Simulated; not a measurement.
Program: an electronic-structure code. Geometries: PBE0-D4/def2-TZVP. ΔE: electronic, gas phase. CCSD(T)/CBS adds triple-zeta CCSD(T) − MP2 to the extrapolated MP2 energy (def2 sets, frozen cores). DFT in def2-TZVPP. Scalar relativity is left out up to krypton. Each species was taken in one conformer, which may not be the lowest.

Reaction (redistribution): `C#C[O][Zn][CH3]` + `F[SiH2]P` → `[CH3][Zn][PH2]` + `C#CO[SiH2]F`

CCSD(T)/CBS gives -55.3 kJ/mol.

Q: Another level gave -53.0 kJ/mol. Which?
A. LC-ωPBE/def2-TZVPP
B. CCSD(T)/def2-TZVPP
C. revPBE-D4/def2-TZVPP
D. BHLYP-D4/def2-TZVPP

A: B. CCSD(T)/def2-TZVPP -53.0, LC-ωPBE -48.3, revPBE-D4 -42.4, BHLYP-D4 -57.3 kJ/mol.

Largest T1 diagnostic among the species: 0.016.

From r2SCAN to r2SCAN0 (25 % exact exchange), in def2-TZVPP and without D4, ΔE moves by −3.8 kJ/mol. Leaving LDA and LC-ωPBE aside and taking each functional with its dispersion term where it has one, the values, not all of them listed here, spread over 15.1 kJ/mol, from ωB97M-V to revPBE-D4. LDA lies −6.2 kJ/mol from PBE without D4. In def2-TZVPP, CCSD(T) changes the Hartree–Fock value by +6.3 kJ/mol (the triples alone add +1.4 kJ/mol) and MP2 by +3.2 kJ/mol.

Wall-clock times of runs on species here (7 to 9 atoms): revPBE-D4/def2-TZVPP single point (4 runs), 1.9 to 10 s each; CCSD(T)/def2-TZVPP single point (2 runs), 29 s to 3.1 min each. They ran on 2 threads of various AMD EPYC, Arm Neoverse and Intel Xeon processors. The hosts were shared, so the times are rough. The program was a development build.
